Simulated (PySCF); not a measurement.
**CH5ClSi2**

The system: CH5ClSi2, a silylene (divalent Si1, bonded to 1 C + 1 Cl); neutral, singlet. The structure, one conformer, was relaxed in the gas phase by PBE0-D3(BJ)/def2-SVP. No frequency run checks that it is a minimum.

The strong deshielding of the divalent centre rests on a low-lying excitation, and density functionals tend to overstate it.

SMILES: [SiH3]C[Si]Cl

```tsv
atom	x (Å)	y (Å)	z (Å)
Si1	1.140	-1.922	-0.324
C2	1.095	-0.050	-0.068
Si3	-0.654	0.623	-0.361
Cl4	0.017	-2.481	1.373
H5	1.789	0.434	-0.776
H6	1.378	0.227	0.963
H7	-0.597	2.038	-0.839
H8	-1.456	0.546	0.892
H9	-1.344	-0.191	-1.413
```

Shieldings: GIAO PBE0/pcSseg-2. Shifts are against computed references at the same level: C TMS (σ 184.1 ppm), H TMS (σ 31.24 ppm), Si TMS (σ 341.3 ppm). Core levels by delta-SCF with SCAN, pcX-2 on the ionised atom and pcseg-1 elsewhere, spin-free X2C (2p3/2 is the spin-free 2p value less a third of a first-order spin-orbit splitting); from the vacuum level, for chosen atoms.

Problem. Give the NMR and core-level values of the distinct atoms.

Solution. 
| atoms | bonded to | σ (ppm) | δ (ppm) | core level (eV) |
| --- | --- | --- | --- | --- |
| Si1 | 1 C + 1 Cl | -147.9 | 489.2 | 2p3/2 107.93 |
| C2 | 2 Si + 2 H | 143.9 | 40.3 | 1s 290.07 |
| Si3 | 1 C + 3 H | 440.9 | -99.6 | 2p3/2 106.97 |
| Cl4 | 1 Si | 478.3 | - | 2p3/2 205.57 |
| H5 | 1 C | 28.71 | 2.54 | - |
| H6 | 1 C | 29.49 | 1.76 | - |
| H7 H8 H9 | 1 Si | 27.48 | 3.76 | - |

Values are those of this one static structure, with the three H of a rotating XH3 group averaged; atoms that internal rotation interchanges would show their mean in an NMR spectrum.

Problem. Which of Si1, Si3 holds its core electrons tightest, and by how much against the loosest?

Solution. Si1 (bonded to 1 C + 1 Cl), by 0.95 eV over Si3 (bonded to 1 C + 3 H).

Problem. By CAM-B3LYP/def2-SVPD (TDDFT singlets, Tamm-Dancoff triplets, ionisation by delta-SCF), where does absorption start, and what does vertical ionisation take?

Solution. The lowest singlet lies at 3.09 eV (f 0.015), the strongest of the first 6 at 6.11 eV (f 0.121), the lowest triplet at 1.81 eV; vertical ionisation takes 8.94 eV.

Time and hardware: 3 timed runs behind this (inputs of 9 atoms) took 27 to 32 s of wall time each, on one thread of Arm Neoverse V1. Among them: PBE0/pcSseg-2 NMR shielding, 27 s; TDDFT CAM-B3LYP/def2-SVPD, 32 s. Each time covers all that its run computed. The hosts were shared with other jobs, which can slow a run.
